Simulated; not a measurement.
A set of 12 reactions (ligand exchange), with CCSD(T)/CBS values in kJ/mol:

```
                                                                                    reaction      ΔE
                      `[CH3][In]([F])[c]1ccccc1` + H₂Se → `[CH3][In]([F])[SeH]` + `c1ccccc1`  -122.8
                      `N[Si]([SiH3])(Cl)O[SiH3]` + CH₃OH → `CO[Si](N)([SiH3])Cl` + `O[SiH3]`    13.5
                                                   `CBN[SiH3]` + `FCS` → `CBSCF` + `N[SiH3]`    37.2
`[SiH3][O][Ge][O][SiH3]` + `N[SiH2][SiH2]Cl` → `[SiH3]N[SiH2][SiH2]Cl` + `[OH][Ge][O][SiH3]`    44.2
                                   `C[SiH](F)[SnH3]` + `C#CN` → `C#C[NH][SnH3]` + `C[SiH2]F`     8.9
                                     `B[SiH2][CH2][GeH3]` + H–F → `F[SiH2][CH2][GeH3]` + BH₃  -155.9
                                `[CH3][Al]([OH])[CH2]F` + H–F → `[CH3][Al]([F])[CH2]F` + H₂O   -52.7
                                                 `CBN[SiH3]` + `O=CO` → `CBOC=O` + `N[SiH3]`    23.5
                                `[CH3][AlH][O][SiH3]` + CH₃SH → `[CH3][AlH][S]C` + `O[SiH3]`    51.7
                                          `B[O][GeH3]` + `OC(O)O` → `BOC(O)O` + `[OH][GeH3]`     8.2
                            `F[SiH2][AlH][Cl]` + `N[SiH3]` → `F[SiH2]N[SiH3]` + `[AlH2][Cl]`   -92.8
                              `F[Si](F)(F)[AlH2]` + `N=CS` → `[AlH2]/[N]=C\S` + `F[SiH](F)F`  -103.0
```

Computed with an electronic-structure code on PBE0-D4/def2-TZVP structures; ΔE is electronic, products minus reactants. CBS: MP2 limit from def2 TZ/QZ plus the TZ coupled-cluster correction, frozen cores. This one scheme is used for every species. DFT in def2-TZVPP. Elements past krypton have def2 core potentials. For Ge, In, Se, Sn outer-core shells are correlated without core-valence functions, which leaves a few kJ/mol of doubt a bond. Scalar relativity is left out up to krypton. Each species was taken in one conformer, which may not be the lowest.

Question: Give the mean, mean absolute and largest difference (level minus CCSD(T)/CBS, kJ/mol) for: PBE0-D4, ωB97X-V, B2PLYP, PBE, r2SCAN, PBE0, MP2/def2-TZVPP, SCS-MP2/def2-TZVPP, CCSD/def2-TZVPP, HF/def2-QZVPP, SCS-MP2/def2-QZVPP, HF/CBS(def2), MP2/CBS(def2), CCSD/CBS(def2). (Best estimate.)

Answer: Computed: 
```tsv
level	mean	mean absolute	largest
PBE0-D4	3.2	6.8	15.0
ωB97X-V	0.5	2.1	7.8
B2PLYP	-1.6	3.5	-10.8
PBE	3.5	9.0	24.5
r2SCAN	-0.9	3.3	-9.0
PBE0	2.4	6.7	17.0
MP2/def2-TZVPP	-2.1	4.7	-13.8
SCS-MP2/def2-TZVPP	-2.0	5.4	-12.4
CCSD/def2-TZVPP	0.7	2.3	7.0
HF/def2-QZVPP	-5.0	13.6	-33.7
SCS-MP2/def2-QZVPP	-2.6	4.8	-13.2
HF/CBS(def2)	-5.1	13.8	-34.1
MP2/CBS(def2)	-2.9	3.6	-12.5
CCSD/CBS(def2)	-0.1	1.8	4.0
```

The largest T1 diagnostic in the set is 0.016, for `O=CO` (customary mark 0.02).

CCSD(T)/CBS is a level of theory with its own doubt, and the functionals carry their triple-zeta basis error, so these figures describe this set and don't rank the functionals.

Wall-clock times of runs on species here (2 to 17 atoms): PBE0-D4/def2-TZVPP single point (43 runs), 0.15 to 10 s each on 2 to 4 threads, plus one NVIDIA H100 GPU for 4 of the runs; CCSD(T)/def2-QZVPP single point (13 runs), 0.75 s to 8 min each on 2 to 4 threads, plus one NVIDIA H100 GPU for 2 of the runs; PBE0-D4/def2-TZVP relaxation (43 runs), 0.76 s to 2 min each on 2 to 4 threads, plus one NVIDIA H100 GPU for 5 of the runs; PBE0-D4/def2-TZVP vibrational analysis (32 runs), 0.8 s to 4.1 min each on 2 to 4 threads, plus one NVIDIA H100 GPU for 2 of the runs. They ran on various AMD EPYC, Arm Neoverse and Intel Xeon processors (where recorded). Some hosts and some GPUs were shared, and the program was a development build.
